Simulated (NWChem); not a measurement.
Species: BAsH₆; SMILES of its parts B.[AsH3]

```xyz
8

B      0.0000     0.0000    -1.7093
H      0.0000     1.1892    -1.9771
H      1.0298    -0.5946    -1.9771
H     -1.0298    -0.5946    -1.9771
As     0.0000     0.0000     0.3415
H      1.1482     0.6580     1.0690
H     -0.0043    -1.3234     1.0690
H     -1.1440     0.6654     1.0690
```
Atoms are numbered in this order, from 1.

Computed with NWChem. Medium grid unless said otherwise, to which SCAN and Minnesota functionals are sensitive. Geometry: optimised at PBE0/def2-SVP. Total energies of different functionals are on different scales.

```tsv
level	energy (Ha)	highest occupied level (eV)	orbital gap (eV)	dipole (D)
B3LYP/def2-SVP	-2264.0454	-8.30	8.54	3.96
PBE/def2-SVP	-2263.5962	-7.15	6.76	3.91
MN15-L/def2-SVP	-2263.9835	-7.68	7.56	4.11
PW91/def2-SVP	-2264.1201	-7.20	6.75	3.89
PW6B95/def2-SVP	-2265.0779	-8.61	9.15	3.99
MPW1K/def2-SVP	-2264.1517	-9.55	10.64	4.14
BLYP/def2-SVP	-2263.9990	-7.04	6.68	3.82
```
